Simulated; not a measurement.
Values are calculated unless marked as measured or tabulated.
Rf4+, configuration [Xe] 4f14 5d10 5f14 6s1.75 6p6 7s0.25 (fractional occupations, a model configuration).

Level of theory: Dirac Kohn-Sham, PBE, spin-unpolarised, spherical densities, finite nucleus; Fermi nuclear charge, rms radius 5.95 fm (estimated from 0.836 A^(1/3) + 0.57 fm) (a radial shooting solver on a logarithmic mesh with Libxc functionals).

Energy parts (hartree):
total: -38709.4799
kinetic: 51350.0497
electron-nucleus: -103455.5963
Hartree: 14000.5838
exchange-correlation: -604.5170

Orbitals (lengths in bohr, moments of r in powers of bohr; r(90%) holds 90 % of the orbital's charge):
| orbital | occ. | eigenvalue (hartree) | r(90%) | <r^2> | <r^4> | <r> | small-component weight |
|---|---|---|---|---|---|---|---|
| 1s1/2 | 2 | -5775.596 | 0.0212 | 0.0001814 | 9.894e-08 | 0.01125 | 1.71e-01 |
| 2s1/2 | 2 | -1134.289 | 0.0741 | 0.002613 | 0.00001250 | 0.04625 | 4.13e-02 |
| 2p1/2 | 2 | -1100.873 | 0.0632 | 0.001736 | 6.793e-06 | 0.03662 | 4.17e-02 |
| 2p3/2 | 4 | -836.5848 | 0.0792 | 0.002888 | 0.00001646 | 0.04863 | 3.32e-02 |
| 3s1/2 | 2 | -298.2007 | 0.180 | 0.01705 | 0.0004451 | 0.1214 | 1.44e-02 |
| 3p1/2 | 2 | -282.3421 | 0.172 | 0.01506 | 0.0003663 | 0.1130 | 1.44e-02 |
| 3p3/2 | 4 | -219.5352 | 0.202 | 0.02105 | 0.0006947 | 0.1344 | 1.19e-02 |
| 3d3/2 | 4 | -194.6572 | 0.179 | 0.01555 | 0.0004255 | 0.1151 | 1.18e-02 |
| 3d5/2 | 6 | -182.9898 | 0.187 | 0.01710 | 0.0005051 | 0.1211 | 1.12e-02 |
| 4s1/2 | 2 | -82.31594 | 0.374 | 0.07726 | 0.008539 | 0.2612 | 5.48e-03 |
| 4p1/2 | 2 | -74.78831 | 0.374 | 0.07571 | 0.008391 | 0.2575 | 5.40e-03 |
| 4p3/2 | 4 | -57.44184 | 0.429 | 0.1007 | 0.01468 | 0.2977 | 4.42e-03 |
| 4d3/2 | 4 | -45.62444 | 0.429 | 0.09710 | 0.01438 | 0.2903 | 4.20e-03 |
| 4d5/2 | 6 | -42.62281 | 0.444 | 0.1045 | 0.01659 | 0.3016 | 3.98e-03 |
| 4f5/2 | 6 | -27.05498 | 0.433 | 0.09257 | 0.01469 | 0.2826 | 3.63e-03 |
| 4f7/2 | 8 | -26.20214 | 0.440 | 0.09593 | 0.01571 | 0.2879 | 3.54e-03 |
| 5s1/2 | 2 | -20.60769 | 0.741 | 0.3098 | 0.1338 | 0.5261 | 1.96e-03 |
| 5p1/2 | 2 | -17.40744 | 0.766 | 0.3268 | 0.1513 | 0.5391 | 1.86e-03 |
| 5p3/2 | 4 | -12.76189 | 0.884 | 0.4350 | 0.2687 | 0.6223 | 1.47e-03 |
| 5d3/2 | 4 | -8.08880 | 0.975 | 0.5145 | 0.3949 | 0.6731 | 1.24e-03 |
| 5d5/2 | 6 | -7.41030 | 1.02 | 0.5574 | 0.4648 | 0.7006 | 1.16e-03 |
| 5f5/2 | 6 | -2.17370 | 1.43 | 0.9996 | 1.879 | 0.9159 | 7.00e-04 |
| 5f7/2 | 8 | -2.06234 | 1.47 | 1.060 | 2.132 | 0.9421 | 6.67e-04 |
| 6s1/2 | 1.75 | -4.29150 | 1.61 | 1.444 | 2.966 | 1.138 | 4.97e-04 |
| 6p1/2 | 2 | -3.28348 | 1.78 | 1.733 | 4.384 | 1.244 | 4.13e-04 |
| 6p3/2 | 4 | -2.49741 | 2.13 | 2.466 | 8.887 | 1.484 | 2.88e-04 |
| 7s1/2 | 0.25 | -1.34575 | 3.63 | 7.391 | 75.73 | 2.584 | 1.04e-04 |

The highest occupied level is 7s1/2 at -36.620 eV. The density falls to 0.001 e/bohr^3 at r = 3.26 bohr.

Time and hardware: the calculation behind this took 0.3 s of wall time on one thread (processor not recorded).
